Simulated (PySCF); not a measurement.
The structure below was handed to an optimiser as a first guess. ReO, multiplicity 4.

```xyz
2

Re    -0.0134     0.0238    -1.0024
O      0.0134    -0.0238     1.0024
```
Charge 0, spin multiplicity 4.

The numbers are results of PBE0-D3(BJ)/def2-SVP with def2 ECPs, unrestricted, density fitting in PySCF 2.14.0, not measurements.

After 7 energy evaluations the energy has fallen by 35.4 kcal/mol and the intended bonds are there. The end point (C∞v): minimum.

Final geometry:
Bonds (Å): Re1–O2 1.680.

At this level the state lies 1.00 kcal/mol above the end found at multiplicity 6. At the end point <S²> = 3.78. Spin–orbit coupling is left out, which matters for heavy atoms. Bonds are judged by distance (1.2 times the sum of covalent radii, 1.32 for bridging hydrogen, 1.5 where pieces are held stiffly; atoms across a flat four-ring of two O, N, S or halogen bridges, and doubly bridged s-block atoms, are not joined).
